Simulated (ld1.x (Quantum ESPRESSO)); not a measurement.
# Co: ultrasoft pseudisation with PBE, scalar-relativistic reference atom.

Input for ld1.x (Quantum ESPRESSO) 7.5:

```
&input
   title='Co', zed=27., rel=1, dft='PBE', iswitch=3,
   config='[Ar] 3d7 4s1.5 4p0.5',
   nld=3, rlderiv=1.80, eminld=-10.0, emaxld=5.0, deld=0.04
 /
 &inputp
   pseudotype=3, tm=.true., lloc=-2, rcloc=1.05,
   nlcc=.false.,
   file_pseudopw='Co.UPF', file_wfcaegen='ae.wfc', file_wfcncgen='nc.wfc', file_beta='beta', file_chi='chi', file_wfcusgen='us.wfc'
 /
6
3S  1  0   2.00   0.00  1.05  1.15  0.0
4S  2  0   1.50   0.00  1.05  1.15  0.0
3P  2  1   6.00   0.00  1.15  1.35  0.0
4P  3  1   0.50   0.00  1.15  1.35  0.0
3D  3  2   7.00   0.00  1.20  1.65  0.0
3D  3  2   0.00   0.05  1.20  1.65  0.0
 &test
   configts(1)='3s2 3p6 3d7 4s1.5 4p0.5'
 /
```

Command:

```bash
ld1.x < Co.in > Co.out
```

Output (shortened: banner, matrices, multipoles, cross overlaps and the repeated all-electron block are left out):

```
Program LD1 v.7.5
     --------------------------- All-electron run ----------------------------

     Co
     scalar relativistic calculation

     atomic number is 27.00
     dft =PBE   lsd =0 sic =0 latt =0  beta=0.20 tr2=1.0E-14
     Exchange-correlation= PBE
                           (   1   4   3   4   0   0   0)
     mesh =1193 r(mesh) =  99.89935 a.u. xmin = -7.00 dx = 0.01250
     1 Ry =  13.60569312 eV, c = 137.03599908

     n l     nl                  e(Ry)          e(Ha)          e(eV)
     1 0     1S 1( 2.00)      -558.1547      -279.0774     -7594.0817
     2 0     2S 1( 2.00)       -66.1438       -33.0719      -899.9329
     2 1     2P 1( 6.00)       -56.6582       -28.3291      -770.8741
     3 0     3S 1( 2.00)        -7.5984        -3.7992      -103.3811
     3 1     3P 1( 6.00)        -4.8962        -2.4481       -66.6161
     3 2     3D 1( 7.00)        -0.6730        -0.3365        -9.1563
     4 0     4S 1( 1.50)        -0.4475        -0.2237        -6.0880
     4 1     4P 1( 0.50)        -0.1274        -0.0637        -1.7335

     final scf error:  6.1E-15 reached in  30 iterations

     Etot =   -2786.137909 Ry,   -1393.068954 Ha,  -37907.337383 eV

     Ekin =    2822.111856 Ry,    1411.055928 Ha,   38396.787870 eV
     Encl =   -6672.595350 Ry,   -3336.297675 Ha,  -90785.284668 eV
     Eh   =    1182.910361 Ry,     591.455181 Ha,   16094.315368 eV
     Exc  =    -118.564776 Ry,     -59.282388 Ha,   -1613.155952 eV

     normalization and overlap integrals

     s(1S/1S) =  1.000000  <r> =   0.0562  <r2> =    0.0042  r(max) =   0.0366
     s(2S/2S) =  1.000000  <r> =   0.2555  <r2> =    0.0770  r(max) =   0.2131
     s(2P/2P) =  1.000000  <r> =   0.2250  <r2> =    0.0622  r(max) =   0.1723
     s(3S/3S) =  1.000000  <r> =   0.7737  <r2> =    0.6915  r(max) =   0.6648
     s(3P/3P) =  1.000000  <r> =   0.8161  <r2> =    0.7864  r(max) =   0.6816
     s(3D/3D) =  1.000000  <r> =   1.0646  <r2> =    1.5298  r(max) =   0.6648
     s(4S/4S) =  1.000000  <r> =   2.8471  <r2> =    9.4542  r(max) =   2.2914
     s(4P/4P) =  1.000000  <r> =   4.2646  <r2> =   22.0302  r(max) =   3.1714

     ------------------------ End of All-electron run ------------------------

     --------------------- Generating US pseudopotential ---------------------

      Generating local potential from pseudized AE potential:
      Matching radius rcloc =   1.0500
      Enforcing V''(0)=0 (lloc=-2)

      Local pseudo, rcloc= 1.056 Estimated cut-off energy=    28.36 Ry

      Wfc   3S  rcut= 1.056  Using Troullier-Martins method
      Wfc-us  3S rcutus= 1.138  Estimated cut-off energy=    40.59 Ry

      Wfc   4S  rcut= 1.056  Using Troullier-Martins method
      Wfc-us  4S rcutus= 1.138  Estimated cut-off energy=    79.19 Ry

      Wfc   3P  rcut= 1.138  Using Troullier-Martins method
      Wfc-us  3P rcutus= 1.355  Estimated cut-off energy=    45.90 Ry

      Wfc   4P  rcut= 1.138  Using Troullier-Martins method
      Wfc-us  4P rcutus= 1.355  Estimated cut-off energy=    85.85 Ry

      Wfc   3D  rcut= 1.196  Using Troullier-Martins method
      Wfc-us  3D rcutus= 1.656  Estimated cut-off energy=    42.66 Ry

      Wfc   3D  rcut= 1.196  Using Troullier-Martins method
      Wfc-us  3D rcutus= 1.656  Estimated cut-off energy=    58.50 Ry

     ------------------- End of pseudopotential generation -------------------

     Computing logarithmic derivative in   1.79577
     Computing logarithmic derivative in   1.79577
     Computing the partial wave expansion
     R is outside the sphere for l=    0 j= 0.00
     R is outside the sphere for l=    0 j= 0.00
     R is outside the sphere for l=    1 j= 0.00
     R is outside the sphere for l=    1 j= 0.00
     R is outside the sphere for l=    2 j= 0.00
     R is outside the sphere for l=    2 j= 0.00

     ---------------------- Testing the pseudopotential ----------------------

     Co
     scalar relativistic calculation

     atomic number is 27.00   valence charge is 17.00
     dft =PBE   lsd =0 sic =0 latt =0  beta=0.20 tr2=1.0E-14
     mesh =1193 r(mesh) =  99.89935 xmin = -7.00 dx = 0.01250

     n l     nl             e AE (Ry)        e PS (Ry)    De AE-PS (Ry)
     1 0     3S   1( 2.00)       -7.59837       -7.71643        0.11806  !
     2 1     3P   1( 6.00)       -4.89620       -5.01429        0.11809  !
     3 2     3D   1( 7.00)       -0.67297       -0.78617        0.11319  !
     2 0     4S   1( 1.50)       -0.44746       -0.37677       -0.07069  !
     3 1     4P   1( 0.50)       -0.12741       -0.12715       -0.00026

     eps = 3.3E-15  iter = 33

     Etot =   -2786.137909 Ry,   -1393.068954 Ha,  -37907.337383 eV
     Etotps =  -289.199097 Ry,    -144.599548 Ha,   -3934.754158 eV

     Ekin =      67.355670 Ry,      33.677835 Ha,     916.420578 eV
     Encl =    -602.819234 Ry,    -301.409617 Ha,   -8201.773512 eV
     Ehrt =     246.323271 Ry,     123.161635 Ha,    3351.398832 eV
     Ecxc =     -29.042913 Ry,     -14.521456 Ha,    -395.148957 eV
     Epseu=      28.984110 Ry,      14.492055 Ha,     394.348901 eV

     ---------------------- End of pseudopotential test ----------------------
```

Generation and configuration tests took about 2 s on one core of a shared server CPU.

Transferability test of the new file with ld1.x, input:

```
&input
   title='Co', zed=27., rel=1, dft='PBE', iswitch=2,
   config='[Ar] 3d7 4s1.5 4p0.5'
 /
 &test
   file_pseudo='Co.UPF', nconf=8,
   configts(1)='3s2 3p6 3d7 4s1.5 4p0.5',
   configts(2)='3s2 3p6 3d7 4s2 4p0',
   configts(3)='3s2 3p6 3d7 4s1 4p0',
   configts(4)='3s2 3p6 3d7 4s0 4p0',
   configts(5)='3s2 3p6 3d5 4s0 4p0',
   configts(6)='3s2 3p6 3d6 4s2 4p0',
   configts(7)='3s2 3p6 3d7 4s0 4p2',
   configts(8)='3s2 3p6 3d7 4s1.5 4p0'
 /
```

```bash
ld1.x < Co.test.in > Co.test.out
```

Pseudopotential blocks of its output, shortened (energy terms left out; the distinct warnings before each block abridged to one line each):

```
     ---------------------- Testing the pseudopotential ----------------------

     n l     nl             e AE (Ry)        e PS (Ry)    De AE-PS (Ry)
     1 0     3S   1( 2.00)       -7.59837       -7.71643        0.11806  !
     2 1     3P   1( 6.00)       -4.89620       -5.01429        0.11809  !
     3 2     3D   1( 7.00)       -0.67297       -0.78617        0.11319  !
     2 0     4S   1( 1.50)       -0.44746       -0.37677       -0.07069  !
     3 1     4P   1( 0.50)       -0.12741       -0.12715       -0.00026

     eps = 3.3E-15  iter = 33

     Etot =   -2786.137909 Ry,   -1393.068954 Ha,  -37907.337383 eV
     Etotps =  -289.199097 Ry,    -144.599548 Ha,   -3934.754158 eV

     ---------------------- End of pseudopotential test ----------------------

          Warning: n=3, l=1 expected 1 nodes, found 0
     ---------------------- Testing the pseudopotential ----------------------

     n l     nl             e AE (Ry)        e PS (Ry)    De AE-PS (Ry)
     1 0     3S   1( 2.00)       -7.52658       -7.66274        0.13616  !
     2 1     3P   1( 6.00)       -4.82419       -4.96058        0.13640  !
     3 2     3D   1( 7.00)       -0.60298       -0.73227        0.12929  !
     2 0     4S   1( 2.00)       -0.40202       -0.34239       -0.05963  !
     3 1     4P   1( 0.00)       -0.09383       -0.04819       -0.04564  !

     eps = 5.6E-15  iter = 40

     Etot =   -2786.294851 Ry,   -1393.147426 Ha,  -37909.472698 eV
     Etotps =  -289.324331 Ry,    -144.662166 Ha,   -3936.458061 eV
     dEtot_ae =      -0.156943 Ry
     dEtot_ps =      -0.125235 Ry,   Delta E=      -0.031708 Ry

     ---------------------- End of pseudopotential test ----------------------

          ---------------------- Testing the pseudopotential ----------------------

     n l     nl             e AE (Ry)        e PS (Ry)    De AE-PS (Ry)
     1 0     3S   1( 2.00)       -8.17488       -8.24764        0.07276  !
     2 1     3P   1( 6.00)       -5.47350       -5.54637        0.07286  !
     3 2     3D   1( 7.00)       -1.24646       -1.31467        0.06821  !
     2 0     4S   1( 1.00)       -0.93803       -0.80628       -0.13175  !
     3 1     4P   1( 0.00)       -0.54886       -0.16466       -0.38420  !

     eps = 7.6E-15  iter = 38

     Etot =   -2785.631149 Ry,   -1392.815574 Ha,  -37900.442564 eV
     Etotps =  -288.754639 Ry,    -144.377320 Ha,   -3928.707006 eV
     dEtot_ae =       0.506760 Ry
     dEtot_ps =       0.444457 Ry,   Delta E=       0.062302 Ry

     ---------------------- End of pseudopotential test ----------------------

          Warning: n=2, l=0 expected 1 nodes, found 2
     ---------------------- Testing the pseudopotential ----------------------

     n l     nl             e AE (Ry)        e PS (Ry)    De AE-PS (Ry)
     1 0     3S   1( 2.00)       -8.92863       -8.93305        0.00442
     2 1     3P   1( 6.00)       -6.22769       -6.23195        0.00426
     3 2     3D   1( 7.00)       -1.98916       -1.99043        0.00127
     2 0     4S   1( 0.00)       -1.53869       -1.53869        0.00000
     3 1     4P   1( 0.00)       -1.07841       -1.07841        0.00000

     eps = 9.6E-15  iter = 58

     Etot =   -2784.397424 Ry,   -1392.198712 Ha,  -37883.656885 eV
     Etotps =  -287.711265 Ry,    -143.855632 Ha,   -3914.511178 eV
     dEtot_ae =       1.740485 Ry
     dEtot_ps =       1.487832 Ry,   Delta E=       0.252653 Ry

     ---------------------- End of pseudopotential test ----------------------

          Warning: n=3, l=2 expected 0 nodes, found 1
     ---------------------- Testing the pseudopotential ----------------------

     n l     nl             e AE (Ry)        e PS (Ry)    De AE-PS (Ry)
     1 0     3S   1( 2.00)      -11.95396      -12.03119        0.07723  !
     2 1     3P   1( 6.00)       -9.21411       -9.28089        0.06678  !
     3 2     3D   1( 5.00)       -4.84765       -4.89789        0.05023  !
     2 0     4S   1( 0.00)       -3.32737       -2.87478       -0.45259  !
     3 1     4P   1( 0.00)       -2.68132       -2.36063       -0.32069  !

     eps = 7.8E-15  iter = 41

     Etot =   -2777.692752 Ry,   -1388.846376 Ha,  -37792.435173 eV
     Etotps =  -280.966471 Ry,    -140.483236 Ha,   -3822.743588 eV
     dEtot_ae =       8.445157 Ry
     dEtot_ps =       8.232625 Ry,   Delta E=       0.212532 Ry

     ---------------------- End of pseudopotential test ----------------------

          ---------------------- Testing the pseudopotential ----------------------

     n l     nl             e AE (Ry)        e PS (Ry)    De AE-PS (Ry)
     1 0     3S   1( 2.00)       -8.67294       -8.88017        0.20723  !
     2 1     3P   1( 6.00)       -5.95660       -6.15901        0.20241  !
     3 2     3D   1( 6.00)       -1.67487       -1.85824        0.18337  !
     2 0     4S   1( 2.00)       -1.06776       -0.94526       -0.12249  !
     3 1     4P   1( 0.00)       -0.63474       -0.59800       -0.03674  !

     eps = 2.6E-15  iter = 38

     Etot =   -2785.179005 Ry,   -1392.589502 Ha,  -37894.290832 eV
     Etotps =  -288.054388 Ry,    -144.027194 Ha,   -3919.179599 eV
     dEtot_ae =       0.958904 Ry
     dEtot_ps =       1.144709 Ry,   Delta E=      -0.185805 Ry

     ---------------------- End of pseudopotential test ----------------------

          ---------------------- Testing the pseudopotential ----------------------

     n l     nl             e AE (Ry)        e PS (Ry)    De AE-PS (Ry)
     1 0     3S   1( 2.00)       -7.78104       -7.87068        0.08964  !
     2 1     3P   1( 6.00)       -5.07925       -5.16842        0.08917  !
     3 2     3D   1( 7.00)       -0.84920       -0.93608        0.08688  !
     2 0     4S   1( 0.00)       -0.55385       -0.44903       -0.10481  !
     3 1     4P   1( 2.00)       -0.20516       -0.19386       -0.01129  !

     eps = 7.0E-15  iter = 68

     Etot =   -2785.634942 Ry,   -1392.817471 Ha,  -37900.494175 eV
     Etotps =  -288.818545 Ry,    -144.409273 Ha,   -3929.576493 eV
     dEtot_ae =       0.502966 Ry
     dEtot_ps =       0.380551 Ry,   Delta E=       0.122415 Ry

     ---------------------- End of pseudopotential test ----------------------

          ---------------------- Testing the pseudopotential ----------------------

     n l     nl             e AE (Ry)        e PS (Ry)    De AE-PS (Ry)
     1 0     3S   1( 2.00)       -7.83604       -7.94207        0.10603  !
     2 1     3P   1( 6.00)       -5.13418       -5.24030        0.10612  !
     3 2     3D   1( 7.00)       -0.91071       -1.01069        0.09998  !
     2 0     4S   1( 1.50)       -0.66067       -0.56739       -0.09327  !
     3 1     4P   1( 0.00)       -0.30907       -0.09272       -0.21635  !

     eps = 4.7E-15  iter = 34

     Etot =   -2786.030079 Ry,   -1393.015039 Ha,  -37905.870282 eV
     Etotps =  -289.097593 Ry,    -144.548796 Ha,   -3933.373133 eV
     dEtot_ae =       0.107830 Ry
     dEtot_ps =       0.101504 Ry,   Delta E=       0.006326 Ry

     ---------------------- End of pseudopotential test ----------------------
```
